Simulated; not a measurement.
Ar II, 17 electrons, occupied as [He] 2s2 2p5.5 3s2 3p5 4p0.5 (fractional occupations, a model configuration).

All-electron calculation, scalar-relativistic Kohn-Sham, SCAN, spin-polarised, spherical densities, finite nucleus; open shells are filled with parallel spins first; meta-GGA in the generalised Kohn-Sham scheme; Fermi nuclear charge, rms radius 3.4274 fm. Program: a radial shooting solver on a logarithmic mesh with Libxc functionals.

Energy parts (hartree):
| part | energy |
|---|---|
| total | -524.27877 |
| kinetic | 527.10134 |
| electron-nucleus | -1236.74282 |
| Hartree | 215.25590 |
| exchange-correlation | -29.89319 |

Orbitals (lengths in bohr, moments of r in powers of bohr):
orbital,occ.,eigenvalue (hartree),<r^2>,<r^4>
1s up,1,-116.7590,0.009895,0.0002531
1s down,1,-116.6865,0.009882,0.0002524
2s up,1,-12.31045,0.1973,0.06949
2s down,1,-12.20968,0.1980,0.06989
2p up,3,-9.82157,0.1694,0.06029
2p down,2.5,-9.69458,0.1706,0.06109
3s up,1,-1.63107,1.994,6.424
3s down,1,-1.56583,2.038,6.756
3p up,3,-1.04385,2.476,10.69
3p down,2,-0.98167,2.550,11.37
4p up,0.5,-0.19384,29.99,1345

The highest occupied level is 4p up at -5.275 eV. Spin moment in Bohr magnetons: 2. Summed over all electrons, <r^2> = 32.91 bohr^2, which gives a Langevin (diamagnetic) susceptibility term of -26.1 x 10^-6 cm^3/mol. The spin density at the nucleus is 0.046 e/bohr^3 (1s -1.639, 2s 1.188, 3s 0.498).

Empty levels of this run are not shown, since the potential may be unsettled where no density lies.

The calculation behind this needed 0.29 s (wall time) on one thread (processor not recorded).
